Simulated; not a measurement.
The numbers below are computed, except where a source is named.
Species: Nb4+. Configuration: [Kr] 4d1. Code: a radial shooting solver on a logarithmic mesh with Libxc functionals. Model: scalar-relativistic Kohn-Sham, PBE, spin-polarised, spherical densities, point nucleus; open shells are filled with parallel spins first (spin-orbit coupling, left out, can overturn this in heavy ions).

Unscreened Slater integrals over Kohn-Sham orbitals (cm^-1). They are taken over the spin-up orbitals. Empty in this configuration: 5s.

| integral | value |
|---|---|
| F0(4d,4d) | 123280 |
| F2(4d,4d) | 63309 |
| F4(4d,4d) | 41856 |
| F0(4d,4p) | 137140 |
| F2(4d,4p) | 68517 |
| G1(4d,4p) | 85422 |
| G3(4d,4p) | 52522 |
| F0(4d,4s) | 141640 |
| G2(4d,4s) | 61759 |
| F0(4d,3d) | 164880 |
| F2(4d,3d) | 30560 |
| F4(4d,3d) | 13251 |
| G0(4d,3d) | 10119 |
| G2(4d,3d) | 11285 |
| G4(4d,3d) | 8464.1 |
| F0(4d,5s) | 88457 |
| G2(4d,5s) | 17721 |
| F0(4p,4p) | 157690 |
| F2(4p,4p) | 83510 |
| F0(4p,4s) | 164940 |
| G1(4p,4s) | 112260 |
| F0(4p,3d) | 203590 |
| F2(4p,3d) | 47204 |
| G1(4p,3d) | 15281 |
| G3(4p,3d) | 14702 |
| F0(4p,5s) | 92560 |
| G1(4p,5s) | 8398.9 |
| F0(4s,4s) | 173490 |
| F0(4s,3d) | 220580 |
| G2(4s,3d) | 18341 |
| F0(4s,5s) | 93872 |
| G0(4s,5s) | 5579.7 |
| F0(3d,3d) | 462510 |
| F2(3d,3d) | 227120 |
| F4(3d,3d) | 144140 |
| F0(3d,5s) | 102340 |
| G2(3d,5s) | 3263.6 |
| F0(5s,5s) | 75562 |

Derived for the open shells (J is the average intra-shell exchange parameter used in DFT+U). 4d: Racah B = F2/49 - 5 F4/441 = 817.5 cm^-1, C = 35 F4/441 = 3322 cm^-1, C/B = 4.06, F4/F2 = 0.661, J = (F2 + F4)/14 = 7512 cm^-1.

The run behind this took 0.18 s on one thread (processor not recorded).
